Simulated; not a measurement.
The numbers below are computed, except where a source is named.
The uranium ion U2+, 90 electrons, occupied as [Rn] 5f4. Code: a radial shooting solver on a logarithmic mesh with Libxc functionals. Model: Dirac Kohn-Sham, PBE, spin-unpolarised, spherical densities, finite nucleus; open shells fill j = l - 1/2 first; Fermi nuclear charge, rms radius 5.8571 fm.

Radial electron density D(r) = 4 pi r^2 rho(r):

```
   r/bohr * D(r) (the largest magnitude, 177, reaches the edge; | marks zero)
0.0008781 |     *
  0.00103 |      *
 0.001209 |        *
 0.001408 |          *
 0.001652 |            *
 0.001939 |               *
 0.002257 |                  *
 0.002648 |                     *
 0.003108 |                         *
 0.003647 |                             *
 0.004246 |                                 *
 0.004983 |                                    *
 0.005847 |                                        *
 0.006807 |                                          *
 0.007988 |                                           *
 0.009374 |                                           *
    0.011 |                                          *
  0.01281 |                                         *
  0.01503 |                                       *
  0.01764 |                                      *
  0.02053 |                                       *
  0.02409 |                                         *
  0.02827 |                                              *
  0.03318 |                                                   *
  0.03863 |                                                      *
  0.04533 |                                                      *
   0.0532 |                                                   *
  0.06193 |                                              *
  0.07267 |                                            *
  0.08528 |                                             *
   0.1001 |                                                  *
   0.1165 |                                                     *
   0.1367 |                                                  *
   0.1604 |                                         *
   0.1868 |                                  *
   0.2192 |                                *
   0.2572 |                                    *
   0.3019 |                                      *
   0.3514 |                                 *
   0.4124 |                       *
   0.4839 |                *
   0.5634 |            *
   0.6611 |           *
   0.7759 |          *
   0.9105 |       *
     1.06 |     *
    1.244 |   *
     1.46 |  *
    1.699 |  *
    1.994 | *
     2.34 |*
    2.746 *
    3.197 *
    3.752 *
    4.403 *
    5.125 *
    6.015 *
    7.058 *
```

D(r) has 4 maxima, at r = 0.00886, 0.0422, 0.117, 0.292 bohr, and minima at 0.0181, 0.0744, 0.209 bohr, inside which lie 2.07, 10.93, 30.19 electrons.

Cost: the calculation behind this took 0.2 s (wall time) on one thread (processor not recorded).
